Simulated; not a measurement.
Ionisation ladder of mercury, from Hg XXIII to Hg XLIV. Each ion is in the ground configuration listed by NIST, and IE = E(next ion) - E(this ion). Method: Dirac Kohn-Sham, relativistic LDA (MacDonald-Vosko exchange, VWN5 correlation), spin-unpolarised, spherical densities, finite nucleus; open shells fill j = l - 1/2 first; Fermi nuclear charge, rms radius 5.4648 fm; computed with a radial shooting solver on a logarithmic mesh with Libxc functionals.

species      configuration  IE, Delta-SCF (eV)  -e(HOMO) (eV)   HOMO  <r> HOMO (bohr)  IE, NIST (eV)    kind  error (eV)
Hg XXIII    [Kr] 4d10 4f12              665.06         641.42  4f7/2            0.442            650  theory       +15.1
Hg XXIV     [Kr] 4d10 4f11              713.15         688.90  4f7/2            0.435            710  theory        +3.1
Hg XXV      [Kr] 4d10 4f10              762.43         737.59  4f7/2            0.428            760  theory        +2.4
Hg XXVI      [Kr] 4d10 4f9              812.89         787.46  4f7/2            0.422            820  theory        -7.1
Hg XXVII     [Kr] 4d10 4f8              864.50         838.50  4f7/2            0.416            880  theory       -15.5
Hg XXVIII    [Kr] 4d10 4f7              917.26         890.69  4f7/2            0.410            930  theory       -12.7
Hg XXIX      [Kr] 4d10 4f6              977.27         949.95  4f5/2            0.401            990  theory       -12.7
Hg XXX       [Kr] 4d10 4f5              1032.6         1004.8  4f5/2            0.395           1050  theory       -17.4
Hg XXXI      [Kr] 4d10 4f4              1089.1         1060.7  4f5/2            0.390           1110  theory       -20.9
Hg XXXII     [Kr] 4d10 4f3              1146.7         1117.7  4f5/2            0.385           1160  theory       -13.3
Hg XXXIII    [Kr] 4d10 4f2              1205.3         1175.8  4f5/2            0.380           1220  theory       -14.7
Hg XXXIV     [Kr] 4d10 4f1              1265.0         1235.0  4f5/2            0.375           1280  theory       -15.0
Hg XXXV          [Kr] 4d10              1549.0         1520.7  4d5/2            0.398           1549  theory        0.0
Hg XXXVI          [Kr] 4d9              1606.1         1577.5  4d5/2            0.395           1603  theory        +3.1
Hg XXXVII         [Kr] 4d8              1663.8         1634.9  4d5/2            0.392           1661  theory        +2.8
Hg XXXVIII        [Kr] 4d7              1722.1         1692.9  4d5/2            0.389           1723  theory        -0.9
Hg XXXIX          [Kr] 4d6              1781.0         1751.5  4d5/2            0.387           1780  theory        +1.0
Hg XL             [Kr] 4d5              1840.5         1810.7  4d5/2            0.384           1839  theory        +1.5
Hg XLI            [Kr] 4d4              1929.8         1899.2  4d3/2            0.375           1928  theory        +1.8
Hg XLII           [Kr] 4d3              1991.4         1960.5  4d3/2            0.372           1989  theory        +2.4
Hg XLIII          [Kr] 4d2              2053.6         2022.4  4d3/2            0.369           2052  theory        +1.6
Hg XLIV           [Kr] 4d1              2116.3         2084.8  4d3/2            0.367           2113  theory        +3.3

Reference values: NIST Atomic Spectra Database (exp. = measured, semi-emp. = semi-empirical, theory = theoretical value adopted there). The ionisation energy per charge of the ion left behind rises most, in proportion, at Hg XXXV ([Kr] 4d10), from 37.207 to 44.258 eV. Spin polarisation and multiplet splitting are left out, so open shells lie too high by an amount that depends on their filling.

Beside tabulated values, note that spin-unpolarised runs miss the spin-polarisation part of the exchange energy of open shells.

Run times: 23 timed runs behind this took 0.12 to 0.18 s of wall time each (median 0.15 s), on one thread (processor not recorded).
